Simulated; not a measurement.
Series InCl2X: binding per atom (eV) at several levels, gas phase, relaxed structures. Core potentials for I, In in the def2 sets, no spin–orbit coupling. Binding counts from free atoms in the multiplicity of their measured ground term, without zero-point energy. A dash marks a value that wasn't run or was left out as unsound. The structures are stationary points that may keep the symmetry of their start.

```csv
species,state,geometry,PBE-D4/def2-SVP,PBE-D4/def2-TZVP,PBE-D4/def2-TZVPD,PBE0-D4/def2-SVP,PBE0-D4/def2-TZVP,PBE0-D4/def2-TZVPD
InCl2F,singlet,r2SCAN-D4/def2-SVP,2.80,2.83,2.83,2.69,2.74,2.74
InCl2Br (InBrCl2),singlet,r2SCAN-D4/def2-SVP,2.49,2.51,2.50,2.45,2.48,2.48
InCl2(OH) (InCl2OH),singlet,PBE0-D4/def2-SVP,2.97,3.01,3.01,2.87,2.92,2.92
InCl2(CCH) (C2HCl2In),singlet,r2SCAN-D4/def2-SVP,3.83,3.82,–,3.74,3.73,–
InCl2(SiH3) (InSiH3Cl2),singlet,PBE0-D4/def2-SVP,2.71,2.72,–,2.69,2.71,–
InCl2Me (CH3Cl2In),singlet,r2SCAN-D4/def2-SVP,3.27,3.27,–,3.24,3.24,–
InCl2(vinyl) (C2H3Cl2In),singlet,r2SCAN-D4/def2-SVP,3.71,3.70,3.69,3.65,3.64,3.64
InCl2(nPr) (C3H7Cl2In),singlet,r2SCAN-D4/def2-SVP,3.78,3.76,3.75,3.74,3.72,3.72
InCl2(OiPr) (C3H7Cl2InO),singlet,PBE0-D4/def2-SVP,3.87,3.84,3.84,3.80,3.78,3.78
```

Question: Estimate the rows for InCl2H (InHCl2) (singlet, r2SCAN-D4/def2-TZVP geometry); InCl2I (InICl2) (singlet, PBE0-D4/def2-SVP geometry); InCl2(CN) (InCNCl2) (singlet, PBE0-D4/def2-SVP geometry); InCl2(NH2) (InNCl2H2) (singlet, PBE0-D4/def2-SVP geometry).

Answer: 
```json
{"species": "InCl2H (InHCl2)", "state": "singlet", "geometry": "r2SCAN-D4/def2-TZVP", "PBE-D4/def2-SVP": "2.36", "PBE-D4/def2-TZVP": "2.39", "PBE-D4/def2-TZVPD": "2.38", "PBE0-D4/def2-SVP": "2.34", "PBE0-D4/def2-TZVP": "2.38", "PBE0-D4/def2-TZVPD": "2.37"}
{"species": "InCl2I (InICl2)", "state": "singlet", "geometry": "PBE0-D4/def2-SVP", "PBE-D4/def2-SVP": "2.39", "PBE-D4/def2-TZVP": "2.40", "PBE-D4/def2-TZVPD": "2.39", "PBE0-D4/def2-SVP": "2.35", "PBE0-D4/def2-TZVP": "2.37", "PBE0-D4/def2-TZVPD": "2.37"}
{"species": "InCl2(CN) (InCNCl2)", "state": "singlet", "geometry": "PBE0-D4/def2-SVP", "PBE-D4/def2-SVP": "3.82", "PBE-D4/def2-TZVP": "3.82", "PBE-D4/def2-TZVPD": "3.82", "PBE0-D4/def2-SVP": "3.66", "PBE0-D4/def2-TZVP": "3.67", "PBE0-D4/def2-TZVPD": "3.67"}
{"species": "InCl2(NH2) (InNCl2H2)", "state": "singlet", "geometry": "PBE0-D4/def2-SVP", "PBE-D4/def2-SVP": "2.94", "PBE-D4/def2-TZVP": "2.98", "PBE-D4/def2-TZVPD": "2.98", "PBE0-D4/def2-SVP": "2.87", "PBE0-D4/def2-TZVP": "2.91", "PBE0-D4/def2-TZVPD": "2.91"}
```

Cost: 154 timed runs behind this (inputs of 4 to 14 atoms) took 0.4 to 58 s of wall time each (median 4.5 s), on 2 to 4 threads of various AMD EPYC, Arm Neoverse and Intel Xeon processors, plus one NVIDIA H100 GPU for 14 of the runs. For example: PBE-D4/def2-SVP single point (13 runs, 4 to 14 atoms), 0.4 to 6.5 s each on 2 to 4 threads; r2SCAN-D4/def2-TZVP relaxation (4 atoms), 3.9 s on 4 threads; PBE0-D4/def2-TZVPD single point (20 runs, 4 to 14 atoms), 1.6 to 33 s each on 2 to 4 threads, plus one NVIDIA H100 GPU for 4 of the runs; r2SCAN-D4/def2-SVP relaxation (6 runs, 4 to 13 atoms), 7.5 to 43 s each on 2 to 4 threads. This isn't a like-for-like benchmark. The hosts and some GPUs were shared, and the program was a development build.
